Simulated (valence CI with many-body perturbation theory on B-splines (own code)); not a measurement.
Values are calculated unless marked as measured or tabulated.
# Hyperfine factors and g values of Ac XXVI

Method: configuration interaction combined with many-body perturbation theory (CI+MBPT): four valence electrons over a frozen Dirac-Fock core [Kr] 4d10 4f14, a basis of 11 s, 11 p, 9 d, 7 f, 5 g, 2 h, 1 i functions for each j, with the one-electron correlation potential Σ1 (screened to all orders), the two-electron term Σ2, the three-electron term Σ3, Breit, model QED; selected single and double excitations, second order for the rest (own B-spline code, finite nucleus).

No measured spectrum was set against this ion. As an estimate, levels hold to about 250 cm⁻¹ or 0.2 % of their energy and the worst to 1 %, as in measured heavy ions of charge 2 to 7. The list stops below the first excitations out of the core.

A/g_I is the dipole constant over the nuclear g factor μ/I (μ in nuclear magnetons, uniformly magnetised nucleus), B/Q the quadrupole constant per barn. Both hold the static response of the core; the bare values leave it out. Large factors of s and p1/2 electrons are usually good to 5 to 10 %; those of open d and f shells near neutrality can be off by tens of per cent, and small factors of p3/2, d and f electrons come from cancelling terms and can be off by a factor of two or in sign, in half-filled shells by more. B is blank for J = 1/2, where it vanishes, and for nearly pure S terms. Energies count from the lowest level. Levels with J = 0 are left out.

Levels are named by their leading jj configuration (3d3/2^4 stands for four electrons in 3d with j = 3/2), which in mixed levels can hold well under half, so a name can repeat and another be missing.

| Level | E (cm⁻¹) | g | A/g_I (MHz) | A/g_I bare | B/Q (MHz/b) | B/Q bare |
| --- | --- | --- | --- | --- | --- | --- |
| (5s^2 5p1/2 5p3/2) J=1 | 418740 | 1.499 | -49300 | -48800 | 27200 | 25600 |
| (5s^2 5p1/2 5p3/2) J=2 | 438260 | 1.180 | 98200 | 93300 | 47000 | 44300 |
| (5s^2 5p3/2^2) J=2 | 872410 | 1.317 | 25200 | 23100 | 7200 | 6830 |
| (5s 5p1/2^2 5p3/2) J=2 | 899400 | 1.569 | 261000 | 248000 | 48000 | 45200 |
| (5s 5p1/2^2 5p3/2) J=1 | 963600 | 1.074 | -206000 | -198000 | 36400 | 34500 |

(1) Take the isotope of mass number 227, with I = 3/2, μ = 1.1 μN and Q = 1.74 b. What is the hyperfine structure of (5s^2 5p1/2 5p3/2) J=1?

Answers

(1) From the table A = -36200 MHz, B = 47300 MHz. Shifts from the centre of gravity in MHz: F = 1/2: 150000, F = 3/2: -11100, F = 5/2: -42500.

Run time: the run behind this took 96 s of wall time on one thread of Intel Xeon Platinum 8581C (Emerald Rapids). The host was shared with other jobs.
